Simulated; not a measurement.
BH$_{9}$Si$_{3}$ (`B[SiH2][SiH2][SiH3]`). The species carries charge 0 and has multiplicity 1.

```xyz
13

B     2.0762   -0.5539   -0.7243
Si    0.9363   -1.2901    0.7293
Si   -1.2109   -0.5528    0.0939
Si   -1.2319    1.7773   -0.0941
H     2.5005    0.5621   -0.6618
H     2.2683   -1.1701   -1.7305
H     1.2038   -0.7145    2.0770
H     0.9129   -2.7759    0.8279
H    -1.5825   -1.1572   -1.2162
H    -2.2070   -0.9975    1.1092
H    -0.2797    2.1914   -1.1606
H    -0.7998    2.3936    1.1889
H    -2.5862    2.2876   -0.4387
```

**Question.** List the harmonic frequencies (cm⁻¹, unscaled) at PBE0-D4/def2-TZVP. (Estimate.)

**Answer.** Computed: 30, 81, 97, 117, 186, 317, 381, 417, 449, 455, 470, 575, 630, 652, 699, 709, 761, 874, 892, 918, 938, 938, 949, 1165, 2197, 2204, 2208, 2212, 2214, 2223, 2227, 2587, 2675.

**Question.** Is this a minimum?

**Answer.** Yes, all 33 modes are real.

**Question.** Give the ideal-gas thermochemistry at 298.15 K and 1 bar (rigid rotor, harmonic oscillator; point group C1, symmetry number 1).

**Answer.** Zero-point energy 206.0 kJ/mol; H(298) − E = 233.2 kJ/mol; entropy 396.8 J/(mol·K), of which translation 166.8, rotation 116.3, vibration 113.7; G(298) − E = 114.9 kJ/mol. Modes under 100 cm⁻¹ are hindered rotations or soft bends, so the harmonic entropy is rough.

**Question.** And at 400, 500, 600, 800 and 1000 K?

**Answer.** 
```json
{"T (K)": "400", "H − E (kJ/mol)": "249.4", "S (J/mol/K)": "443.5", "G − E (kJ/mol)": "72.0"}
{"T (K)": "500", "H − E (kJ/mol)": "267.7", "S (J/mol/K)": "484.2", "G − E (kJ/mol)": "25.6"}
{"T (K)": "600", "H − E (kJ/mol)": "287.8", "S (J/mol/K)": "520.8", "G − E (kJ/mol)": "-24.7"}
{"T (K)": "800", "H − E (kJ/mol)": "332.1", "S (J/mol/K)": "584.4", "G − E (kJ/mol)": "-135.4"}
{"T (K)": "1000", "H − E (kJ/mol)": "380.7", "S (J/mol/K)": "638.6", "G − E (kJ/mol)": "-257.8"}
```

Wall times of runs on this molecule (13 atoms): PBE0-D4/def2-TZVP relaxation, 29 s; PBE0-D4/def2-TZVP vibrational analysis, 2.8 min. They ran on 4 threads of Arm Neoverse V1 (where recorded). Some hosts were shared, so the times are rough. The program was a development build.
